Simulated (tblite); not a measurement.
C4H11N3Si2.
Atom-mapped SMILES: `[CH3:1][SiH:2]([CH3:3])[n:4]1[n:5][cH:6][c:7]([SiH3:8])[n:9]1` (hydrogens: H10, H11, H12 on C1; H13 on Si2; H14, H15, H16 on C3; H17 on C6; H18, H19, H20 on Si8)

Geometry (GFN2-xTB, Å), atoms numbered from 1 in this order:
```xyz
20
C4H11N3Si2 angstrom
C     -2.6505   -1.3742   -0.1581
Si    -1.7877    0.2353   -0.6749
C     -2.0064    1.6332    0.5825
N     -0.0497   -0.1083   -0.7081
N      0.4712   -0.9576   -1.5808
C      1.7586   -0.9825   -1.3135
C      2.0134   -0.1091   -0.2333
Si     3.6168    0.3236    0.6249
N      0.8453    0.4153    0.1095
H     -2.3742   -1.6626    0.8534
H     -3.7306   -1.2713   -0.1884
H     -2.3756   -2.1903   -0.8204
H     -2.1188    0.6190   -2.0520
H     -1.4820    2.5300    0.2678
H     -3.0547    1.8855    0.7070
H     -1.6096    1.3520    1.5539
H      2.4433   -1.5912   -1.8677
H      3.4126    0.3473    2.0725
H      4.0845    1.6290    0.1523
H      4.5888   -0.7125    0.2607
```

Method: GFN2-xTB as coded in tblite; computed harmonic values from a numerical Hessian at the method's own geometry, unscaled. Against measured fundamentals such values can be off by several per cent, at times by over 20. Modes of hydrogen on silicon can be 10 to 20 % off. One conformer, not necessarily the lowest. The optimisation stopped once no atom felt more than 0.01 eV/Å.

Lowest wavenumbers of the output (negative numbers stand for imaginary wavenumbers):
```
mode    cm-1
  1     -30.7
  2     -13.1
  3      69.2
  4      79.1
  5      83.3
  6     122.5
  7     152.3
  8     163.1
  9     184.3
 10     235.6
 11     257.5
 12     396.8
 13     522.4
 14     531.4
 15     553.3
```

Question: Is this structure a minimum?

Answer: Not by this Hessian. 1 mode is imaginary beyond 20i (31i cm⁻¹), and 1 more slightly so (13.1i). The curvature is small, so loose convergence or finite differences may be the whole cause.

Question: Which atoms move in the imaginary modes?

Answer: 31i: H19 (Si–H hydrogen) 32 %, H20 (Si–H hydrogen) 32 %, H18 (Si–H hydrogen) 31 %; 13i: C1 (Si-methyl carbon) 23 %, N5 (pyridine-type nitrogen) 16 %, C6 (aromatic CH next to a ring nitrogen) 11 %, C3 (Si-methyl carbon) 10 %. These are shares of the mass-weighted motion.

Question: What is the remedy?

Answer: Step along such a mode in both directions, optimise again with tighter thresholds and repeat the frequencies. The zero-point energy of this point (89.7 kcal/mol) counts the 52 real modes alone, and thermal corrections from it aren't those of a minimum.
